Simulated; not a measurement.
Species: Cn. Configuration: [Hg] 5f14 6p5 6d10 7s2 7d1 (a chosen configuration; the ground configuration is not known). Calculated with a radial shooting solver on a logarithmic mesh with Libxc functionals: Dirac Kohn-Sham, PBE, spin-unpolarised, spherical densities, point nucleus; open shells are shared between the two j in proportion to 2j + 1.

Radial electron density D(r) = 4 pi r^2 rho(r):

r (bohr)  D(r) (e/bohr)
0.001858          132.0
0.002216          149.0
0.002663          166.3
0.003176          181.3
0.003787          193.7
0.004552          202.3
0.005428          205.2
0.006472          202.5
0.007718          194.8
0.009277          183.8
0.01106           173.9
0.01319           169.3
0.01573           173.4
0.01891           187.9
0.02255           207.1
0.02688           223.0
0.03206           226.5
0.03853           214.2
0.04595           196.1
0.05479           188.2
0.06586           201.5
0.07853           224.0
0.09365           229.7
0.1117            205.3
0.1342            169.9
0.1601            160.9
0.1909            175.9
0.2276            177.1
0.2736            140.1
0.3262            95.05
0.389             74.45
0.4676            74.90
0.5575            71.46
0.6648            56.76
0.7928            39.98
0.9529            27.55
1.136             20.16
1.355             14.88
1.616             10.55
1.942             6.748
2.316             3.886
2.762             1.903
3.293            0.7716
3.958            0.2518
4.72            0.09496
5.628           0.07060
6.765           0.08819
8.067            0.1070
9.619            0.1117
11.47           0.09314
13.79           0.05412
16.44           0.02321
19.61          0.007182
23.38          0.001500
28.1          0.0001809

D(r) has 6 maxima, at r = 0.00547, 0.0306, 0.0893, 0.210, 0.487, 9.17 bohr, and minima at 0.0134, 0.0539, 0.154, 0.415, 5.49 bohr, inside which lie 2.26, 10.53, 30.34, 63.64, 111.08 electrons.

Time and hardware: the run behind this took 0.36 s of wall time on one thread (processor not recorded).
